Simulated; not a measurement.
Reactions of C3H8N2 (`CC(N)C=N`).

Calculated with an electronic-structure code (gas phase, PBE0-D4/def2-TZVP geometries, no zero-point term in ΔE). CCSD(T)/CBS is the MP2 limit (def2-TZVPP, def2-QZVPP) plus CCSD(T) − MP2 in def2-TZVPP, frozen cores. This one scheme is used for every species, atoms too. For atomizations the MP2-based limit and the directly extrapolated one differ by several kJ/mol either way, and by 10 to 25 for some Ge, Se and Sn compounds, so smaller differences from it don't rank the levels. Functionals use def2-TZVPP. B3LYP here is the variant with VWN-RPA as its local correlation; programs differ in this. Open shells (•) are unrestricted, without spin–orbit coupling. Spin–orbit coupling would lower the free atoms: a little for C. One conformer a species, not always the lowest.

```json
{"reaction": "`CC(N)C=N` → `NC1(N)CC1`", "ωB97M-V (kcal/mol)": "7.8", "PBE0-D4 (kcal/mol)": "5.4", "B3LYP-D4 (kcal/mol)": "10.8", "MP2/CBS(def2) (kcal/mol)": "6.7"}
{"reaction": "`CC(N)C=N` + CH₃NH₂ → `CNC(C)N` + `C=N`", "ωB97M-V (kcal/mol)": "6.9", "PBE0-D4 (kcal/mol)": "7.2", "B3LYP-D4 (kcal/mol)": "6.7", "MP2/CBS(def2) (kcal/mol)": "7.3"}
{"reaction": "`CC(N)C=N` → `C/N=C/NC`", "ωB97M-V (kcal/mol)": "0.3", "PBE0-D4 (kcal/mol)": "-2.1", "B3LYP-D4 (kcal/mol)": "-2.7", "MP2/CBS(def2) (kcal/mol)": "0.7"}
{"reaction": "`CC(N)C=N` + `N=C(F)S` → `N=CN=C(F)S` + `CCN`", "ωB97M-V (kcal/mol)": "1.8", "PBE0-D4 (kcal/mol)": "-0.1", "B3LYP-D4 (kcal/mol)": "-0.5", "MP2/CBS(def2) (kcal/mol)": "2.0"}
{"reaction": "`CC(N)C=N` → `CNC(C)=N`", "ωB97M-V (kcal/mol)": "-10.3", "PBE0-D4 (kcal/mol)": "-12.0", "B3LYP-D4 (kcal/mol)": "-11.9", "MP2/CBS(def2) (kcal/mol)": "-10.1"}
{"reaction": "`CC(N)C=N` + H₂ → `N=CCN` + CH₄", "ωB97M-V (kcal/mol)": "-15.3", "PBE0-D4 (kcal/mol)": "-15.9", "B3LYP-D4 (kcal/mol)": "-16.2", "MP2/CBS(def2) (kcal/mol)": "-13.6"}
{"reaction": "`CC(N)C=N` → `[CH2]` (triplet) + `N=CCN`", "ωB97M-V (kcal/mol)": "105.8", "PBE0-D4 (kcal/mol)": "104.1", "B3LYP-D4 (kcal/mol)": "102.9", "MP2/CBS(def2) (kcal/mol)": "109.0"}
{"reaction": "`CC(N)C=N` → `C=C(N)CN`", "ωB97M-V (kcal/mol)": "-1.5", "PBE0-D4 (kcal/mol)": "-3.1", "B3LYP-D4 (kcal/mol)": "-2.5", "MP2/CBS(def2) (kcal/mol)": "-1.9"}
{"reaction": "`CC(N)C=N` → 3 C• + 8 H• + 2 N•", "ωB97M-V (kcal/mol)": "1207.7", "PBE0-D4 (kcal/mol)": "1209.9", "B3LYP-D4 (kcal/mol)": "1207.7", "MP2/CBS(def2) (kcal/mol)": "1215.7"}
{"reaction": "`CC(N)C=N` + `BF` → `N=CC(N)BF` + CH₄", "ωB97M-V (kcal/mol)": "-10.4", "PBE0-D4 (kcal/mol)": "-11.2", "B3LYP-D4 (kcal/mol)": "-11.0", "MP2/CBS(def2) (kcal/mol)": "-9.5"}
```

Give the CCSD(T)/CBS values in the same order. (An estimate is asked.)

The program gave: 9.6, 6.7, 1.7, 2.2, -9.0, -14.5, 105.7, -0.8, 1201.0, -9.5 kcal/mol.

Largest T1 diagnostic: 0.014, for `N=CN=C(F)S`.

Wall times of runs on species here (2 to 15 atoms): PBE0-D4/def2-TZVPP single point (17 runs), 0.05 to 3.4 s each on 2 to 4 threads; B97M-V/def2-TZVPP single point (15 runs), 0.15 to 10 s each on 2 to 4 threads; CCSD(T)/def2-QZVPP single point (5 runs), 0.15 to 21 s each on 2 threads; PBE0-D4/def2-TZVP relaxation (17 runs), 0.15 to 66 s each on 2 to 4 threads; MP2/def2-QZVPP single point (12 runs), 4.9 to 49 s each on 2 to 4 threads; CCSD(T)/def2-TZVPP single point (17 runs), 0.1 s to 10 min each on 2 to 4 threads. They ran on various AMD EPYC, Arm Neoverse and Intel Xeon processors (where recorded). Some hosts were shared, so the times are rough. The program was a development build.
